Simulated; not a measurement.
Reactions of C₄GeN₄ (`N#[C][Ge]([C]#N)([C]#N)[C]#N`).

Program: an electronic-structure code. Geometries: PBE0-D4/def2-TZVP. ΔE: electronic, gas phase. CCSD(T)/CBS is the MP2 limit (def2-TZVPP, def2-QZVPP) plus CCSD(T) − MP2 in def2-TZVPP, frozen cores. This one scheme is used for every species. Functionals use def2-TZVPP. B3LYP here is the variant with VWN-RPA as its local correlation; programs differ in this. For Ge outer-core shells are correlated without core-valence functions, which leaves a few kJ/mol of doubt a bond. Scalar relativity is left out up to krypton. One conformer a species, not always the lowest.

```json
{"reaction": "`N#[C][Ge]([C]#N)([C]#N)[C]#N` + `N#C[SiH3]` → `N#C[SiH2]C#N` + `N#[C][GeH]([C]#N)[C]#N`", "B3LYP-D4 (kJ/mol)": "-43", "MP2/CBS(def2) (kJ/mol)": "-42"}
{"reaction": "`N#[C][Ge]([C]#N)([C]#N)[C]#N` + H₂ → `N#[C][GeH]([C]#N)[C]#N` + `C#N`", "B3LYP-D4 (kJ/mol)": "-38", "MP2/CBS(def2) (kJ/mol)": "-30"}
{"reaction": "`N#[C][Ge]([C]#N)([C]#N)[C]#N` + `C[SiH](N)N` → `C[SiH](N)NC#N` + `N#[C][GeH]([C]#N)[C]#N`", "B3LYP-D4 (kJ/mol)": "-3", "MP2/CBS(def2) (kJ/mol)": "17"}
{"reaction": "`N#[C][Ge]([C]#N)([C]#N)[C]#N` + `[F][AlH][F]` → `N#[C][Al]([F])[F]` + `N#[C][GeH]([C]#N)[C]#N`", "B3LYP-D4 (kJ/mol)": "-72", "MP2/CBS(def2) (kJ/mol)": "-71"}
{"reaction": "`N#[C][Ge]([C]#N)([C]#N)[C]#N` + `[SiH3]P` → `N#C[SiH2]P` + `N#[C][GeH]([C]#N)[C]#N`", "B3LYP-D4 (kJ/mol)": "-59", "MP2/CBS(def2) (kJ/mol)": "-58"}
```

Problem. Give the CCSD(T)/CBS values in the same order. (Best estimate.)

Solution. The calculation gave: -42, -38, 14, -73, -58 kJ/mol.

Largest T1 diagnostic: 0.014, for `N#[C][Ge]([C]#N)([C]#N)[C]#N`.

Wall-clock times of runs on species here (2 to 13 atoms): PBE0-D4/def2-TZVPP single point (12 runs), 0.05 to 3.6 s each on 2 to 4 threads, plus one NVIDIA H100 GPU for one of the runs; PBE0-D4/def2-TZVP vibrational analysis (11 runs), 0.15 s to 2.7 min each on 2 to 4 threads, plus one NVIDIA H100 GPU for one of the runs. They ran on various AMD EPYC, Arm Neoverse and Intel Xeon processors (where recorded). Some hosts and some GPUs were shared, and the program was a development build.
